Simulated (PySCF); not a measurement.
EPR parameters of C8H8N

Compound: C8H8N (doublet state).
Geometry (GFN2-xTB, Å), atoms numbered from 1 in this order:
```xyz
17
C8H8N angstrom
C     -2.438    0.703    0.331
C     -1.539   -0.302    0.043
C     -1.930   -1.530   -0.450
C     -0.092   -0.085    0.278
C      0.505    1.162    0.089
C      1.862    1.295    0.326
C      2.582    0.188    0.746
C      1.900   -1.011    0.890
N      0.609   -1.147    0.661
H     -2.131    1.639    0.758
H     -3.491    0.553    0.174
H     -1.203   -2.296   -0.640
H     -2.965   -1.744   -0.644
H     -0.079    2.001   -0.256
H      2.351    2.248    0.182
H      3.640    0.250    0.948
H      2.413   -1.912    1.205
```

The hyperfine couplings belong to this conformer and change with its torsions.

Identity: `[CH2]C(=C)C1=CC=CC=N1` [radical].

The calculation used PySCF 2.14.0, UKS B3LYP, pcH-1 on C H N, non-relativistic, mean-field spin-orbit, GIAO. One conformer (not necessarily the lowest) at the GFN2-xTB geometry, without solvent, vibrations or thermal averaging. The geometry wasn't refined by DFT: couplings that depend on bond lengths, twists or pyramidal angles can differ widely from those at the functional's own minimum. The frame is twisted about the C2–C4 bond at this geometry (dihedral C3–C2–C4–N9 = -33°); couplings at other torsion angles weren't computed. The SCF solution wasn't tested for stability. ⟨S²⟩ is 0.781 where a pure state has 0.75.

- g1, g2, g3: 2.00222, 2.00274, 2.00284
- g_iso: 2.00260
- Form of g: rhombic: the two nearest values differ by 16 % of g3 − g1
- ⟨S²⟩: 0.7815 (exact 0.7500)
- α and β electrons: 32, 31
- HOMO–LUMO gap, α and β orbitals: 4.31, 4.66 eV
- Total energy: -364.37774 Eh

Isotropic coupling and dipolar principal values T1 to T3, in mT; ρ(0) is the spin density at the nucleus (MHz turned into mT with g_iso):

| atom | isotope | a_iso | T1 | T2 | T3 | Mulliken spin population | ρ(0) (bohr⁻³) |
| --- | --- | --- | --- | --- | --- | --- | --- |
| C1 | 13C | 1.97 | -1.85 | -1.79 | 3.65 | 0.69 | 0.0491 |
| C2 | 13C | -1.74 | -1.04 | 0.42 | 0.61 | -0.27 | -0.0434 |
| C3 | 13C | 2.03 | -1.92 | -1.86 | 3.78 | 0.71 | 0.0506 |
| C4 | 13C | 0.27 | -0.07 | -0.02 | 0.09 | 0.03 | 0.0068 |
| C5 | 13C | -0.10 | -0.14 | 0.05 | 0.08 | -0.02 | -0.0026 |
| C6 | 13C | 0.05 | -0.03 | -0.01 | 0.04 | 0.01 | 0.0013 |
| C7 | 13C | -0.04 | -0.12 | 0.05 | 0.06 | -0.02 | -0.0011 |
| C8 | 13C | 0.06 | -0.03 | -0.01 | 0.05 | 0.01 | 0.0016 |
| N9 | 14N | -0.03 | -0.07 | 0.03 | 0.04 | -0.02 | -0.0023 |
| H10 | 1H | -1.50 | -0.91 | -0.01 | 0.92 | -0.03 | -0.0094 |
| H11 | 1H | -1.43 | -0.77 | -0.07 | 0.83 | -0.03 | -0.0090 |
| H12 | 1H | -1.57 | -0.93 | -0.03 | 0.96 | -0.03 | -0.0098 |
| H13 | 1H | -1.47 | -0.81 | -0.07 | 0.88 | -0.03 | -0.0092 |
| H14 | 1H | 0.06 | -0.10 | -0.07 | 0.17 | 0.00 | 0.0004 |
| H15 | 1H | -0.02 | -0.02 | -0.01 | 0.03 | 0.00 | -0.0002 |
| H16 | 1H | 0.06 | -0.01 | -0.01 | 0.02 | 0.00 | 0.0004 |
| H17 | 1H | -0.02 | -0.02 | -0.01 | 0.04 | 0.00 | -0.0001 |

The largest Mulliken spin populations are on C3 (+0.71), C1 (+0.69) and C2 (-0.27). The positive populations add up to 1.45 and the negative ones to -0.45, together 2S = 1. The angles at C3 add up to 360.0°, so it is planar; its axial dipolar tensor and the negative couplings of its protons fit spin in a p orbital normal to that plane.

Axes: g3 points within 9° of the C2–C3 bond.

Under fast tumbling the dipolar parts average out, and these isotropic splittings remain: 1 × 1H (H12, I = 1/2, 2 lines) with 1.57 mT, 1 × 1H (H10, I = 1/2, 2 lines) with 1.50 mT, 1 × 1H (H13, I = 1/2, 2 lines) with 1.47 mT, 1 × 1H (H11, I = 1/2, 2 lines) with 1.43 mT, 1 × 1H (H16, I = 1/2, 2 lines) with 0.06 mT and 1 × 1H (H14, I = 1/2, 2 lines) with 0.06 mT.

H10 and H11 aren't averaged: C1 is flat or nearly so (angle sum 360°), and its turn about the short C1–C2 bond (1.38 Å) is taken as slow.

The 13C coupling of C3 (56.9 MHz) shows only in satellite lines or after enrichment, since that isotope makes up about 1.07 % of natural carbon.

Cost: the PySCF run behind this (17 atoms in its input) took 1.8 min of wall time on one thread of Arm Neoverse V2, with a peak memory of 1.1 GiB. The host was shared, so the time is rough.
